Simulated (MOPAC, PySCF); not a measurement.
C₈H₁₃BO, SMILES `B[C@@H]1[C@H]2CC[C@]1(C=O)CC2`, neutral singlet in the gas phase. 

Cartesian coordinates (Å):
SMILES: B[C@@H]1[C@H]2CC[C@]1(C=O)CC2
```xyz
23

B     -1.3200     0.2410     1.9703
C     -0.0738     0.0329     1.0609
C      0.6048     1.2250     0.3625
C      1.8251     0.5674    -0.2942
C      1.3013    -0.8346    -0.6994
C     -0.1710    -0.8076    -0.2435
C     -0.7716    -2.1673    -0.0683
O     -1.8103    -2.5353    -0.5491
C     -0.9484     0.1486    -1.1552
C     -0.4274     1.5460    -0.7297
H     -1.4207     1.2440     2.6416
H     -2.1516    -0.6288     2.0966
H      0.6213    -0.4505     1.7909
H      0.8472     2.0776     1.0130
H      2.1926     1.1453    -1.1559
H      2.6584     0.4884     0.4207
H      1.3824    -1.0331    -1.7788
H      1.8527    -1.6358    -0.1799
H     -0.1660    -2.8559     0.5823
H     -0.7721    -0.0764    -2.2174
H     -2.0292     0.0320    -0.9835
H      0.0172     2.1108    -1.5632
H     -1.2411     2.1663    -0.3209
```
Charge 0, multiplicity 1.

All levels are single points at this geometry (PBE0-D4/def2-SVP); Pople sets use spherical d functions. Orbital energies aren't observables, and empty levels follow the basis.

```tsv
level	HOMO (eV)	LUMO (eV)	gap (eV)	dipole (D)	vertical IE, Delta-SCF (eV)
PBE-D3(BJ)/def2-TZVP in PySCF	-5.70	-2.62	3.08	3.18	–
PBE0-D4/def2-TZVP in PySCF	-7.27	-1.58	5.69	3.27	9.31
BP86/6-31G* in PySCF	-5.47	-2.34	3.12	3.03	–
M06-2X/6-31G* in PySCF	-8.59	-0.32	8.27	3.06	–
SVWN5/6-31G* in PySCF	-5.45	-2.58	2.87	3.10	–
HF/3-21G in PySCF	-10.87	2.56	13.43	3.33	–
AM1 in MOPAC	-10.39	1.02	11.41	2.75	–
PM3 in MOPAC	-10.50	0.36	10.86	2.91	–
PM7 in MOPAC	-9.95	-0.51	9.44	3.21	–
```
